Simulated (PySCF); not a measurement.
Two-component Hartree-Fock for Ac⁴⁵⁺ (actinium, charge +45)

Start: [Kr] 4d8; 4d3/2 filled at m_j = -3/2, -1/2, +1/2, +3/2; 4d5/2 filled at m_j = -1/2, +1/2, +3/2, +5/2. Calculated with PySCF 2.14 in an even-tempered Gaussian basis (16 s from 6 bohr⁻², ratio 2.8; 14 p from 7.8 bohr⁻², ratio 2.8; 9 d from 7.8 bohr⁻², ratio 2.8; 3 f from 34 bohr⁻², ratio 3): generalised Hartree-Fock with the X2C-1e Hamiltonian and a Gaussian nucleus; one run each with spin-orbit coupling (SO) switched off, then screened by Boettger's factors.

```json
{"spinor shell": "1s1/2", "electrons": "2", "ε, spin-free (eV)": "-109489.4", "ε, screened SO (eV)": "-109424.7", "weight of nominal j (screened SO)": "1.000", "rms radius, screened SO (bohr)": "0.0161"}
{"spinor shell": "2s1/2", "electrons": "2", "ε, spin-free (eV)": "-22084.1", "ε, screened SO (eV)": "-22062.9", "weight of nominal j (screened SO)": "1.000", "rms radius, screened SO (bohr)": "0.0651"}
{"spinor shell": "2p1/2", "electrons": "2", "ε, spin-free (eV)": "-18922.9", "ε, screened SO (eV)": "-21306.4", "weight of nominal j (screened SO)": "1.000", "rms radius, screened SO (bohr)": "0.0546"}
{"spinor shell": "2p3/2", "electrons": "4", "ε, spin-free (eV)": "-18922.9", "ε, screened SO (eV)": "-18051.6", "weight of nominal j (screened SO)": "1.000", "rms radius, screened SO (bohr)": "0.0638"}
{"spinor shell": "3s1/2", "electrons": "2", "ε, spin-free (eV)": "-7113.0", "ε, screened SO (eV)": "-7105.7", "weight of nominal j (screened SO)": "1.000", "rms radius, screened SO (bohr)": "0.165"}
{"spinor shell": "3p1/2", "electrons": "2", "ε, spin-free (eV)": "-6209.5", "ε, screened SO (eV)": "-6766.5", "weight of nominal j (screened SO)": "1.000", "rms radius, screened SO (bohr)": "0.156"}
{"spinor shell": "3p3/2", "electrons": "4", "ε, spin-free (eV)": "-6209.5", "ε, screened SO (eV)": "-5999.0", "weight of nominal j (screened SO)": "1.000", "rms radius, screened SO (bohr)": "0.174"}
{"spinor shell": "3d3/2", "electrons": "4", "ε, spin-free (eV)": "-5376.1", "ε, screened SO (eV)": "-5469.7", "weight of nominal j (screened SO)": "1.000", "rms radius, screened SO (bohr)": "0.151"}
{"spinor shell": "3d5/2", "electrons": "6", "ε, spin-free (eV)": "-5376.1", "ε, screened SO (eV)": "-5308.4", "weight of nominal j (screened SO)": "1.000", "rms radius, screened SO (bohr)": "0.156"}
{"spinor shell": "4s1/2", "electrons": "2", "ε, spin-free (eV)": "-3113.1", "ε, screened SO (eV)": "-3110.4", "weight of nominal j (screened SO)": "1.000", "rms radius, screened SO (bohr)": "0.340"}
{"spinor shell": "4p1/2", "electrons": "2", "ε, spin-free (eV)": "-2779.6", "ε, screened SO (eV)": "-2960.6", "weight of nominal j (screened SO)": "1.000", "rms radius, screened SO (bohr)": "0.339"}
{"spinor shell": "4p3/2", "electrons": "4", "ε, spin-free (eV)": "-2779.6", "ε, screened SO (eV)": "-2709.6", "weight of nominal j (screened SO)": "1.000", "rms radius, screened SO (bohr)": "0.373"}
{"spinor shell": "4d3/2", "electrons": "4", "ε, spin-free (eV)": "-2455.9", "ε, screened SO (eV)": "-2483.7", "weight of nominal j (screened SO)": "0.997", "rms radius, screened SO (bohr)": "0.355"}
{"spinor shell": "4d5/2", "electrons": "4", "ε, spin-free (eV)": "-2455.9", "ε, screened SO (eV)": "-2434.7", "weight of nominal j (screened SO)": "0.998", "rms radius, screened SO (bohr)": "0.363"}
```

```csv
quantity,spin-free,screened SO
E (hartree),-24350.38200,-24418.65696
M_J,4,4
⟨J²⟩,20.001,20.001
⟨L²⟩,12.001,13.378
⟨S²⟩,2.000,1.903
```

Each row is a mean over spinors that exchange with the open shell spreads, by up to 25.551 eV (4p3/2).

Breit and QED terms are absent; they matter most for the inner s and p1/2 levels.

Densities and radii are taken from the X2C orbitals without a picture-change correction, which distorts them close to the nucleus.

Without spin-orbit coupling the j labels of p, d and f shells carry no meaning; the spin-free column gives the mean over the occupied spinors of each nl shell.

Cost: of two timed runs behind this, the shorter took 6.5 s of wall time and the longer 14 s, on one thread of Intel Xeon Platinum 8375C. The hosts were shared with other jobs, which can slow a run. Work shared with other runs, such as the integrals, isn't counted.
